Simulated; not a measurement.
Values are calculated unless marked as measured or tabulated.
Task: Level of theory: scalar-relativistic Kohn-Sham, LDA (Slater exchange, VWN5 correlation), spin-polarised, spherical densities, finite nucleus; open shells are filled with parallel spins first (spin-orbit coupling, left out, can overturn this in heavy ions); Fermi nuclear charge, rms radius of each element as measured or else 0.836 A^(1/3) + 0.57 fm (a radial shooting solver on a logarithmic mesh with Libxc functionals). Response by self-consistent Sternheimer equations with the Hartree and adiabatic LDA kernel, the relativistic mass of each level held fixed and spin-orbit coupling left out. For heavy and open-shell atoms this level of theory can miss by tens of per cent. Rank Mo3+, Pb3+, Hs+, O3+, Ir, Os, Pd2+, Cu2+ (NIST ground configurations) by static dipole polarisability, largest first.

Result: Os 51.38, Ir 45.32, Hs+ 27.97, Pb3+ 8.271, Pd2+ 6.961, Mo3+ 5.915, Cu2+ 3.248, O3+ 1.338 bohr^3.

Timing: 8 timed runs behind this took 0.17 to 2.1 s of wall time each (median 1.1 s), on one thread (processor not recorded).
